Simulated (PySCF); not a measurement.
Computed with TPSSh-D3(BJ)/def2-TZVP // PBE-D3(BJ)/def2-SVP in PySCF 2.14.0. Isolated molecules, 0 K electronic values unless said otherwise. 

Reference species: [W(CH3)6] (neutral, multiplicity 1).

```json
{
  "dipole_moment": "1.58 D",
  "HOMO–LUMO gap": "3.94 eV",
  "mean_distance_from_the_central_atom_to_its_bonded_neighbours": "2.169 Å"
}
```

Changed species: [W(Cl)5(CH3)] (1 of 6 Cl replaced by CH3; the reference has 6 of 6 Cl replaced by CH3).

Q: Predict the effect on the dipole moment, HOMO–LUMO gap and mean distance from the central atom to its bonded neighbours.

A: the dipole moment rises by 0.06 D, to 1.64 D; the HOMO–LUMO gap drops by 1.51 eV, to 2.43 eV; the mean distance from the central atom to its bonded neighbours goes up by 0.132 Å, to 2.301 Å.
